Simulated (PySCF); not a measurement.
Predicted microwave data (PySCF 2.14.0, PBE0-D3(BJ)/def2-SVP geometry optimisation, gas phase) for one isomer of C10H10:

- Rotational constants: A = 2460, B = 918.5, C = 708.3 MHz
- Dipole components: |μa| = 0.64 D, |μb| = 1.16 D, |μc| = 0.00 D
- Inertial defect: -42.23 u·Å²
- κ: -0.76

**Question.** Which structure is it? (One computed conformer of each.)
A. `[CH2:1]=[CH:2][C:3]1=[CH:4][CH:5]=[CH:6][CH:7]=[CH:8][C:9]1=[CH2:10]` with C1–C2–C3–C4 173°
B. `[CH:1]#[C:2][CH2:3][C:4]1=[CH:5][C:6]2([CH:7]=[CH:8]1)[CH2:9][CH2:10]2` with C2–C3–C4–C5 126°
C. `CC#CC1=CC=CC12CC2`

**Answer.** C. It is CC#CC1=CC=CC12CC2, an asymmetric top. The candidates at the same level (rigid rotor, commonest isotopes):

```csv
SMILES,A (MHz),B (MHz),C (MHz),μa (D),μb (D),μc (D),Δ (u·Å²),point group,rotor
C=CC1=CC=CC=CC1=C,2337,1130,852.6,0.27,0.16,0.27,-70.56,C1,asymmetric top
C#CCC1=CC2(C=C1)CC2,3877,708.1,675.2,1.47,0.38,0.09,-95.52,C1,near-prolate asymmetric top
CC#CC1=CC=CC12CC2,2460,918.5,708.3,0.64,1.16,0.00,-42.23,–,asymmetric top
```

`C=CC1=CC=CC=CC1=C` has B 23 % too high; `C#CCC1=CC2(C=C1)CC2` has A 58 % too high. No structure here is proved a minimum.

Run times: 3 timed runs behind this (PBE0-D3(BJ)/def2-SVP geometry optimisation; inputs of 20 atoms) needed 1.7 to 3.4 min of wall time each, on one thread (processor not recorded).
